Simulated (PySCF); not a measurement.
Isomers of C6H6N2S.

All values: PBE0/pcSseg-1 (PySCF) at GFN2-xTB geometries, gas phase, one conformer each.

(1) Rank by HOMO–LUMO gap, highest first.
A. `[NH2:1][C:2](=[S:3])[c:4]1[cH:5][cH:6][cH:7][n:8][cH:9]1` with H–N1–C2–S3 175° and 1°, N1–C2–C4–C5 155°
B. `[nH]1c2c(csc2cc1)N`
C. `[CH:1]#[C:2][CH2:3][NH:4][c:5]1[cH:6][cH:7][n:8][s:9]1` with C2–C3–N4–C5 -73°, C3–N4–C5–C6 165°
D. `[CH2:1]=[CH:2]/[CH:3]=[CH:4]\[c:5]1[cH:6][n:7][s:8][n:9]1` with C1–C2–C3–C4 180°, C3–C4–C5–C6 180°

(2) Rank by the highest IAO charge on any atom, highest value first.
A. `[CH2:1]=[CH:2][c:3]1[n:4][n:5][s:6][c:7]1[CH:8]=[CH2:9]` with C1–C2–C3–N4 0°, S6–C7–C8–C9 0°
B. `[CH2:1]=[CH:2]/[CH:3]=[CH:4]\[c:5]1[cH:6][n:7][s:8][n:9]1` with C1–C2–C3–C4 180°, C3–C4–C5–C6 180°
C. `[NH2:1][C:2](=[S:3])[c:4]1[cH:5][cH:6][n:7][cH:8][cH:9]1` with H–N1–C2–S3 -3° and -172°, N1–C2–C4–C5 -154°

(3) Rank by the lowest IAO charge on any atom, highest value first.
A. `[CH2:1]=[CH:2][c:3]1[n:4][n:5][s:6][c:7]1[CH:8]=[CH2:9]` with C1–C2–C3–N4 0°, S6–C7–C8–C9 0°
B. `[NH2:1][C:2](=[S:3])[c:4]1[cH:5][cH:6][n:7][cH:8][cH:9]1` with H–N1–C2–S3 -3° and -172°, N1–C2–C4–C5 -154°
C. `Nc1csc2cc[nH]c12`
D. `[CH2:1]=[CH:2]/[CH:3]=[CH:4]\[c:5]1[cH:6][n:7][s:8][n:9]1` with C1–C2–C3–C4 180°, C3–C4–C5–C6 180°

Answers

(1) C (6.03 eV), B (5.56 eV), D (4.52 eV), A (4.29 eV).

(2) B (+0.689 e), A (+0.448 e), C (+0.298 e).

(3) A (-0.294 e), B (-0.436 e), D (-0.475 e), C (-0.524 e).

All values together:

```json
{"SMILES": "C#CCNc1ccns1", "μ (D)": "3.97", "HOMO (eV)": "-6.31", "LUMO (eV)": "-0.29", "lowest IAO charge (e)": "-0.480 (N)", "highest IAO charge (e)": "+0.444 (S)", "lowest Hirshfeld charge (e)": "-0.221 (N)", "highest Hirshfeld charge (e)": "+0.142 (S)"}
{"SMILES": "Nc1csc2cc[nH]c12", "μ (D)": "3.61", "HOMO (eV)": "-5.37", "LUMO (eV)": "0.19", "lowest IAO charge (e)": "-0.524 (N)", "highest IAO charge (e)": "+0.288 (H)", "lowest Hirshfeld charge (e)": "-0.212 (N)", "highest Hirshfeld charge (e)": "+0.154 (H)"}
{"SMILES": "CC#Cc1nsc(C)n1", "μ (D)": "1.44", "HOMO (eV)": "-6.96", "LUMO (eV)": "-1.38", "lowest IAO charge (e)": "-0.463 (N)", "highest IAO charge (e)": "+0.443 (S)", "lowest Hirshfeld charge (e)": "-0.203 (N)", "highest Hirshfeld charge (e)": "+0.157 (S)"}
{"SMILES": "C=C/C=C\\c1cnsn1", "μ (D)": "1.69", "HOMO (eV)": "-6.64", "LUMO (eV)": "-2.12", "lowest IAO charge (e)": "-0.475 (N)", "highest IAO charge (e)": "+0.689 (S)", "lowest Hirshfeld charge (e)": "-0.192 (N)", "highest Hirshfeld charge (e)": "+0.248 (S)"}
{"SMILES": "NC(=S)c1cccnc1", "μ (D)": "2.52", "HOMO (eV)": "-6.32", "LUMO (eV)": "-2.03", "lowest IAO charge (e)": "-0.436 (N)", "highest IAO charge (e)": "+0.298 (H)", "lowest Hirshfeld charge (e)": "-0.224 (S)", "highest Hirshfeld charge (e)": "+0.142 (H)"}
{"SMILES": "NC(=S)c1ccncc1", "μ (D)": "3.90", "HOMO (eV)": "-6.42", "LUMO (eV)": "-2.21", "lowest IAO charge (e)": "-0.436 (N)", "highest IAO charge (e)": "+0.298 (H)", "lowest Hirshfeld charge (e)": "-0.211 (S)", "highest Hirshfeld charge (e)": "+0.143 (H)"}
{"SMILES": "C=Cc1nnsc1C=C", "μ (D)": "3.68", "HOMO (eV)": "-6.87", "LUMO (eV)": "-2.25", "lowest IAO charge (e)": "-0.294 (C)", "highest IAO charge (e)": "+0.448 (S)", "lowest Hirshfeld charge (e)": "-0.115 (N)", "highest Hirshfeld charge (e)": "+0.172 (S)"}
```

Conformers: `[CH:1]#[C:2][CH2:3][NH:4][c:5]1[cH:6][cH:7][n:8][s:9]1` with C2–C3–N4–C5 -73°, C3–N4–C5–C6 165°; `[CH2:1]=[CH:2]/[CH:3]=[CH:4]\[c:5]1[cH:6][n:7][s:8][n:9]1` with C1–C2–C3–C4 180°, C3–C4–C5–C6 180°; `[NH2:1][C:2](=[S:3])[c:4]1[cH:5][cH:6][cH:7][n:8][cH:9]1` with H–N1–C2–S3 175° and 1°, N1–C2–C4–C5 155°; `[NH2:1][C:2](=[S:3])[c:4]1[cH:5][cH:6][n:7][cH:8][cH:9]1` with H–N1–C2–S3 -3° and -172°, N1–C2–C4–C5 -154°; `[CH2:1]=[CH:2][c:3]1[n:4][n:5][s:6][c:7]1[CH:8]=[CH2:9]` with C1–C2–C3–N4 0°, S6–C7–C8–C9 0°.

Timing: 7 timed runs behind this (PBE0/pcSseg-1 NMR shielding; inputs of 15 atoms) took 26 s to 2 min of wall time each (median 56 s), on one thread of various AMD EPYC, Arm Neoverse and Intel Xeon processors (where recorded). Some hosts were shared with other jobs.
